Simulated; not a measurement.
Results of a calculation; reference values are marked as such.
All-electron atom: Lr V in [Rn] 5f13. Code: a radial shooting solver on a logarithmic mesh with Libxc functionals. Model: non-relativistic Kohn-Sham, HCTH/407, spin-polarised, spherical densities, point nucleus; open shells are filled with parallel spins first (spin-orbit coupling, left out, can overturn this in heavy ions); relativity is left out, which matters for an element this heavy.

Local quantities along the radius. ELF = 1/(1 + alpha^2) is the electron localisation function; alpha = (tau - tau_W)/tau_unif compares the Pauli kinetic energy density with that of the uniform gas (summed over spins).

```
   r/bohr * ELF (the largest magnitude, 0.999, reaches the edge; | marks zero)
0.0006539 |                                                      *
0.0008721 |                                                      *
 0.001172 |                                                      *
 0.001564 |                                                      *
 0.002103 |                                                      *
 0.002804 |                                                      *
  0.00377 |                                                      *
 0.005029 |                                                      *
 0.006761 |                                                     *
 0.009017 |                                                   *
  0.01212 |                                           *
  0.01617 |                          *
  0.02174 |                  *
  0.02923 |                           *
  0.03898 |                                     *
  0.05241 |                                 *
   0.0699 |                     *
  0.09398 |                            *
   0.1254 |                                   *
   0.1685 |                    *
   0.2248 |                           *
   0.3022 |                                      *
   0.4031 |                *
   0.5419 |                           *
   0.7228 |                                    *
   0.9718 |                      *
    1.307 |                         *
    1.743 |                                 *
    2.343 |                    *
    3.125 |  *
    4.201 *
```

On this mesh the ELF has minima near r = 0.022, 0.070, 0.19, 0.47, 1.1 bohr, which separate the shells, and maxima near 0.045 (0.69), 0.13 (0.66), 0.30 (0.71), 0.63 (0.69), 1.7 (0.62).

Cost: the calculation behind this took 0.3 s on one thread of Intel Xeon Platinum 8488C. The host was shared with other jobs, which can slow a run.
